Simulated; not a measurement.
Computed with an electronic-structure code on PBE0-D4/def2-TZVP structures; ΔE is electronic, products minus reactants. CCSD(T)/CBS is the MP2 limit (def2-TZVPP, def2-QZVPP) plus CCSD(T) − MP2 in def2-TZVPP, frozen cores. This one scheme is used for every species. Functionals use def2-TZVPP. B3LYP here is the variant with VWN-RPA as its local correlation; programs differ in this. Triplets are unrestricted, without spin–orbit coupling. def2 core potentials past Kr. For Sn outer-core shells are correlated without core-valence functions, which leaves a few kJ/mol of doubt a bond. Each species was taken in one conformer, which may not be the lowest.

Consider the formal loss of a carbene: `[CH3][SnH2][CH2][SiH3]` → `[CH3][SnH2][SiH3]` + `[CH2]` (triplet).

Q: Is it downhill or uphill in electronic energy at CCSD(T)/CBS, and by how much? (Best estimate.)

A: The calculation gave: Uphill: ΔE = +4.58 eV.

Q: What do these levels give: PBE-D4, r2SCAN-D4, B2PLYP, r2SCAN, PBE0, B3LYP, HF/def2-TZVPP, SCS-MP2/def2-TZVPP, HF/def2-QZVPP, MP2/def2-QZVPP, SCS-MP2/def2-QZVPP, MP2/CBS(def2)? (Estimate.)

A: The calculation gave: PBE-D4 4.50, r2SCAN-D4 4.26, B2PLYP 4.42, r2SCAN 4.24, PBE0 4.35, B3LYP 4.27, HF/def2-TZVPP 2.98, SCS-MP2/def2-TZVPP 4.64, HF/def2-QZVPP 2.99, MP2/def2-QZVPP 4.73, SCS-MP2/def2-QZVPP 4.73, MP2/CBS(def2) 4.78 eV.

Largest T1 diagnostic among the species: 0.012.

In def2-TZVPP, CCSD(T) changes the Hartree–Fock value by +1.49 eV (the triples alone add +0.13 eV) and MP2 changes it by +1.68 eV. The D4 term adds +0.14 eV with B3LYP and +0.08 eV with PBE0; it sums over pairs of atoms, weighted by their polarisabilities, and B3LYP, whose exchange is more repulsive, gets the larger term. From PBE to PBE0 (25 % exact exchange), in def2-TZVPP and without D4, ΔE moves by −0.06 eV.

Wall times of runs on species here (3 to 14 atoms): PBE-D4/def2-TZVPP single point (3 runs), 0.5 to 2.2 s each on 2 to 4 threads, plus one NVIDIA H100 GPU for one of the runs; PBE0-D4/def2-TZVP vibrational analysis (2 runs), 1.9 s to 2 min each on 2 to 4 threads. The processor was AMD EPYC 7R13 (where recorded). Some hosts and some GPUs were shared, and the program was a development build.
